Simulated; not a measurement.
Program: an electronic-structure code. Geometries: PBE0-D4/def2-TZVP. ΔE: electronic, gas phase. CBS: MP2 limit from def2 TZ/QZ plus the TZ coupled-cluster correction, frozen cores. DFT in def2-TZVPP. One conformer a species, not always the lowest.

Reaction (substitution at a C–O bond): `BNCOC=C` + `O[Si](O)(O)S` → `C=CS[Si](O)(O)O` + `BNCO`

```json
{"level": "r2SCAN-D4", "ΔE (kcal/mol)": "-1.5", "difference from CCSD(T)/CBS": "1.1"}
{"level": "ωB97M-V", "ΔE (kcal/mol)": "-1.3", "difference from CCSD(T)/CBS": "1.3"}
{"level": "B2PLYP", "ΔE (kcal/mol)": "-0.9", "difference from CCSD(T)/CBS": "1.7"}
{"level": "PBE", "ΔE (kcal/mol)": "-1.6", "difference from CCSD(T)/CBS": "1.0"}
{"level": "HF/def2-TZVPP", "ΔE (kcal/mol)": "2.2", "difference from CCSD(T)/CBS": "4.8"}
{"level": "MP2/def2-TZVPP", "ΔE (kcal/mol)": "-3.0", "difference from CCSD(T)/CBS": "-0.4"}
{"level": "HF/def2-QZVPP", "ΔE (kcal/mol)": "2.2", "difference from CCSD(T)/CBS": "4.8"}
{"level": "MP2/def2-QZVPP", "ΔE (kcal/mol)": "-3.4", "difference from CCSD(T)/CBS": "-0.8"}
{"level": "HF/CBS(def2)", "ΔE (kcal/mol)": "2.2", "difference from CCSD(T)/CBS": "4.8"}
{"level": "CCSD/CBS(def2)", "ΔE (kcal/mol)": "-1.8", "difference from CCSD(T)/CBS": "0.8"}
{"level": "CCSD(T)/CBS", "ΔE (kcal/mol)": "-2.6", "difference from CCSD(T)/CBS": "0"}
```

Largest T1 diagnostic among the species: 0.013.

The D4 term adds −2.0 kcal/mol with B3LYP and −1.1 kcal/mol with PBE0; it sums over pairs of atoms, weighted by their polarisabilities, and B3LYP, whose exchange is more repulsive, gets the larger term. In def2-TZVPP, CCSD(T) changes the Hartree–Fock value by −4.0 kcal/mol (the triples alone add −0.8 kcal/mol) and MP2 changes it by −5.2 kcal/mol.

B3LYP here is the variant with VWN-RPA as its local correlation; programs differ in this.

CCSD(T)/CBS has its own doubt, a few kJ/mol and more with outer-core shells, so smaller differences from it don't rank the levels.

Wall-clock times of runs on species here (9 to 14 atoms): PBE0-D4/def2-TZVPP single point (4 runs), 2.3 to 4.2 s each on 2 to 4 threads, plus one NVIDIA H100 GPU for one of the runs; PBE0-D4/def2-TZVP vibrational analysis (2 runs), 1.9 to 3.1 min each on 2 to 4 threads. They ran on various AMD EPYC, Arm Neoverse and Intel Xeon processors (where recorded). Some hosts and some GPUs were shared with other jobs. The program was a development build.
